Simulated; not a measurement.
Values are calculated unless marked as measured or tabulated.
All-electron atom: Fr+ in [Hg] 6p5 6d1 (not the ground configuration). Code: a radial shooting solver on a logarithmic mesh with Libxc functionals. Model: scalar-relativistic Kohn-Sham, SCAN, spin-unpolarised, spherical densities, finite nucleus; meta-GGA in the generalised Kohn-Sham scheme; Fermi nuclear charge, rms radius 5.6951 fm.

Local quantities along the radius. ELF = 1/(1 + alpha^2) is the electron localisation function; alpha = (tau - tau_W)/tau_unif compares the Pauli kinetic energy density with that of the uniform gas; -r V(r) is the screened charge that the Kohn-Sham potential presents (atomic units); r v_xc is r times the local exchange-correlation potential (hartree bohr, multiplicative part alone). tau is taken from the large components.

r (bohr)	ELF	alpha	-r V(r)	r v_xc
0.0005753	1.000	0.01883	86.73	-0.1275
0.0006752	1.000	0.01947	86.67	-0.1363
0.0007923	1.000	0.02028	86.59	-0.1471
0.0009298	1.000	0.02128	86.51	-0.1598
0.001091	0.999	0.02252	86.42	-0.1746
0.00128	0.999	0.02407	86.30	-0.1915
0.001503	0.999	0.02601	86.17	-0.2106
0.001763	0.999	0.02847	86.02	-0.2322
0.002053	0.999	0.03144	85.84	-0.2550
0.002409	0.999	0.03546	85.64	-0.2815
0.002827	0.998	0.04075	85.39	-0.3105
0.003317	0.998	0.04784	85.10	-0.3421
0.003893	0.997	0.05754	84.77	-0.3760
0.004568	0.995	0.07115	84.39	-0.4121
0.005361	0.992	0.09073	83.94	-0.4502
0.006291	0.986	0.1197	83.43	-0.4905
0.007383	0.974	0.1640	82.85	-0.5339
0.008664	0.948	0.2333	82.19	-0.5843
0.01017	0.894	0.3434	81.45	-0.6519
0.01193	0.789	0.5169	80.64	-0.7436
0.014	0.626	0.7730	79.13	-0.2693
0.01643	0.455	1.095	78.37	-0.6627
0.01928	0.352	1.357	77.08	-0.6837
0.02263	0.342	1.388	75.60	-0.6882
0.02634	0.416	1.185	73.84	-0.5078
0.03091	0.554	0.8972	72.46	-0.9768
0.03628	0.681	0.6840	70.45	-1.022
0.04257	0.741	0.5913	68.26	-1.083
0.04996	0.720	0.6236	65.90	-1.167
0.05863	0.605	0.8087	62.78	-0.6973
0.0688	0.433	1.144	60.46	-1.220
0.08074	0.349	1.364	57.25	-1.094
0.09474	0.422	1.171	53.76	-0.9158
0.1112	0.593	0.8288	50.88	-1.553
0.1305	0.703	0.6499	47.23	-1.559
0.1531	0.677	0.6913	43.51	-1.566
0.1797	0.482	1.036	39.37	-1.184
0.2109	0.304	1.515	35.66	-1.302
0.2474	0.370	1.304	31.82	-1.372
0.2904	0.599	0.8189	28.37	-1.843
0.338	0.714	0.6337	24.86	-1.883
0.3967	0.684	0.6796	21.44	-1.849
0.4655	0.506	0.9872	17.99	-1.363
0.5463	0.331	1.422	15.46	-1.456
0.6411	0.370	1.304	12.94	-1.333
0.7523	0.575	0.8603	11.30	-1.869
0.8829	0.671	0.6996	9.140	-1.599
1.036	0.583	0.8454	6.785	-0.8064
1.216	0.419	1.178	6.271	-1.550
1.427	0.361	1.330	4.944	-1.242
1.674	0.433	1.143	3.723	-0.8467
1.965	0.609	0.8007	3.716	-1.486
2.306	0.667	0.7059	2.902	-1.144
2.706	0.527	0.9482	2.346	-0.9029
3.175	0.309	1.496	1.857	-0.6073
3.726	0.097	3.051	1.706	-0.5692
4.338	0.034	5.297	1.619	-0.5445
5.091	0.017	7.547	1.521	-0.4845
5.974	0.010	9.821	1.437	-0.4211
7.011	0.005	14.11	1.348	-0.3429
8.227	0.002	24.26	1.255	-0.2530
9.655	0.000	51.02	1.165	-0.1648
11.33	0.000	133.6	1.091	-0.09144
13.3	0.000	446.5	1.042	-0.04153

On this mesh the ELF has minima near r = 0.023, 0.081, 0.21, 0.55, 1.4 bohr, which separate the shells, and maxima near 0.043 (0.74), 0.13 (0.70), 0.34 (0.71), 0.88 (0.67), 2.3 (0.67).

The calculation behind this took 0.21 s of wall time on one thread (processor not recorded).
